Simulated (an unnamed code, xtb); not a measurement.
One start relaxed at several levels (xtb for GFN2-xTB, else the unnamed code in def2-TZVP; the unnamed code runs restricted): H9NSi3 (intended: SMILES N[SiH2][SiH2][SiH3]), torsions set: N1-Si2-Si3-Si4 = 180 deg, H5-N1-Si2-Si3 = 180 deg, Si2-Si3-Si4-H11 = 180 deg.

```xyz
13

N     -0.4820     2.2176    -1.5568
Si    -0.7800     0.5911    -0.8749
Si     0.9192     0.0200     0.4546
Si     0.5330    -2.0105     1.2973
H     -1.2985     2.4408    -2.1685
H     -0.5121     2.8891    -0.7574
H     -2.0260     0.6043    -0.0943
H     -0.8936    -0.3870    -1.9667
H      2.1665     0.0012    -0.3235
H      1.0331     0.9942     1.5499
H      1.6472    -2.3967     2.1753
H     -0.7188    -1.9860     2.0683
H      0.4122    -2.9780     0.1967
```
Charge 0, spin multiplicity 1.

Bonds are judged by distance (1.2 times the sum of covalent radii, 1.32 for bridging hydrogen, 1.5 where pieces are held stiffly; atoms across a flat four-ring of two O, N, S or halogen bridges, and doubly bridged s-block atoms, are not joined).

```json
[
 {"level": "GFN2-xTB", "first stationary point": "very flat minimum (lowest mode 8i cm⁻¹; its symmetry is not resolved)", "lowering from it (kcal/mol)": "0.0", "final structure": "same bonds", "point group": "C1", "N–Si bonds (Å)": "1.725", "Si–Si bonds (Å)": "2.309 to 2.312", "N–H bonds (Å)": "1.007 to 1.008", "lowest mode (cm⁻¹)": "8i", "rough cost (core-s, shared machine)": "-"},
 {"level": "PBE0-D3(BJ)", "first stationary point": "minimum", "lowering from it (kcal/mol)": "0.0", "final structure": "same bonds", "point group": "C1", "N–Si bonds (Å)": "…", "Si–Si bonds (Å)": "…", "N–H bonds (Å)": "1.007 to 1.008", "lowest mode (cm⁻¹)": "39", "rough cost (core-s, shared machine)": "600"}
]
```

Question: Estimate the withheld PBE0-D3(BJ) entries.

Answer: 
- PBE0-D3(BJ), N–Si bonds (Å): 1.724
- PBE0-D3(BJ), Si–Si bonds (Å): 2.339

GFN2-xTB: Another start of this set ends 1.02 kcal/mol lower at this level (same bonds; that end against this one: another conformation, N–Si–Si–Si torsions 18° against 177°; C1).
PBE0-D3(BJ): Another start of this set ends 0.21 kcal/mol lower at this level (same bonds; that end against this one: another conformation, N–Si–Si–Si torsions 54° against 177°; C1).
